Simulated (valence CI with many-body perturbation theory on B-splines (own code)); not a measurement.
## Isoelectronic trend, 33 electrons, Es66+ to Cn79+

Level of theory: valence CI with perturbative core correlation (CI+MBPT): five valence electrons over a frozen Dirac-Fock core [Ar] 3d10, radial functions for each j: 9 s, 9 p, 8 d, 6 f, 3 g, 1 h, with the one-electron correlation potential Σ1, the two-electron term Σ2, the three-electron term Σ3, Breit, model QED; selected CI, second order for the rest (own B-spline code, finite nucleus). Basis and details of the method differ along the sequence, and some ions are missing.

Excitation energies in eV above the lowest level of each ion. Labels name the leading LS component, so a column can jump where levels mix; a blank means that no level of the computed list carries the label, and where several do, the lowest of them is shown. The ionisation energies from NIST are mostly theoretical or semi-empirical. By estimate, excited configurations hold to about 0.1 % in light ions and 0.5 % in heavy ones, terms of the ground configuration to 0.5 to 2 %, and small fine-structure intervals to 10 cm⁻¹ or more; near the neutral end and where shells cross, configurations can be misplaced by 0.1 to 0.6 eV.

| Ion | Lowest level | IE (eV) | IE, NIST (eV) | 4s2 4p2 4d 2D_3/2 | 4s2 4p3 4S°_3/2 | 4s2 4p3 2D°_5/2 | 4s2 4p3 2P°_1/2 | 4s 4p4 2P_3/2 | 4s2 4p2 4d 4F_3/2 | 4s2 4p2 4d 2G_7/2 |
| --- | --- | --- | --- | --- | --- | --- | --- | --- | --- | --- |
| Es66+ | 4s2 4p3 2P°_3/2 | 4707.4 | 4700 ± 40 | 246.9 | 455.0 | 462.7 | 473.3 | 651.7 | 701.5 | 708.5 |
| Fm67+ | 4s2 4p3 2P°_3/2 | 4840.7 | 4840 ± 40 | 250.8 | 481.8 | 489.7 | 500.4 | 682.2 | 732.2 | 739.3 |
| Md68+ | 4s2 4p3 2P°_3/2 | 4975.8 | 4970 ± 50 | 254.8 | 510.1 | 518.0 | 528.9 | 714.1 | 764.4 | 771.5 |
| No69+ | 4s2 4p3 2P°_3/2 | 5113 | 5110 ± 50 | 258.7 | 539.9 | 547.8 | 558.9 | 747.5 | 798.1 | 805.3 |
| Lr70+ | 4s2 4p3 2P°_3/2 | 5252.1 | 5250 ± 60 | 262.6 | 571.2 | 579.1 | 590.4 | 782.3 | 833.3 | 840.5 |
| Rf71+ | 4s2 4p3 2P°_3/2 | 5393.2 | 5390 ± 60 | 266.6 | 604.1 | 612.0 | 623.6 | 818.9 | 870.2 | 877.5 |
| Db72+ | 4s2 4p3 2P°_3/2 | 5536.3 | 5530 ± 70 | 270.6 | 638.8 | 646.6 | 658.5 | 857.2 | 908.8 | 916.2 |
| Sg73+ | 4s2 4p3 2P°_3/2 | 5681.4 | 5680 ± 90 | 274.6 | 675.2 | 682.8 | 695.2 | 897.2 | 949.3 | 956.7 |
| Bh74+ | 4s2 4p3 2P°_3/2 | 5828.5 | 5830 ± 90 | 278.6 | 713.7 | 718.7 | 733.8 | 939.2 | 991.7 | 999.1 |
| Hs75+ | 4s2 4p3 2P°_3/2 | 5977.5 | 5980 ± 100 | 282.6 | 754.1 | 763.7 | 774.5 | 983.2 | 1036 | 1044 |
| Mt76+ | 4s2 4p3 2P°_3/2 | 6128.7 | 6130 ± 110 | 286.6 | 796.6 | 805.7 | 817.2 | 1029 | 1083 | 1090 |
| Ds77+ | 4s2 4p3 2P°_3/2 | 6281.8 | 6280 ± 120 | 290.7 | 841.4 | 850.3 | 862.3 | 1077 | 1132 | 1139 |
| Rg78+ | 4s2 4p3 2P°_3/2 | 6436.9 |  | 294.8 | 888.7 | 897.5 | 909.7 | 1128 | 1183 | 1190 |
| Cn79+ | 4s2 4p3 2P°_3/2 | 6594.1 |  | 298.9 | 938.4 | 947.2 | 959.6 | 1180 | 1237 | 1244 |

(1) Does the computed ground configuration or its J change in this range?

Shares of the ionisation energy in eV, for some of the ions:

```
  Ion    Σ1     Σ2      Σ3  Breit     QED
Es66+  1.73  0.613  -0.417  -4.50  -0.786
Md68+  1.74  0.651  -0.427  -4.83  -0.890
Lr70+  1.75  0.690  -0.438  -5.18   -1.01
Db72+  1.76  0.732  -0.449  -5.53   -1.13
Bh74+  1.77  0.776  -0.460  -5.90   -1.27
Mt76+  1.78  0.823  -0.472  -6.29   -1.43
Rg78+  1.79  0.873  -0.485  -6.68   -1.60
```

Results:

(1) No, it stays 4s2 4p3 with J = 3/2; its leading component is 49 % 2P° at the start and 49 % 2P° at the end, where the leading jj configuration holds 100 %.

Run times: 14 timed runs behind this took 3.1 to 7 min of wall time each (median 4.1 min), on one thread of various AMD EPYC, Arm Neoverse and Intel Xeon processors. The hosts were shared with other jobs.
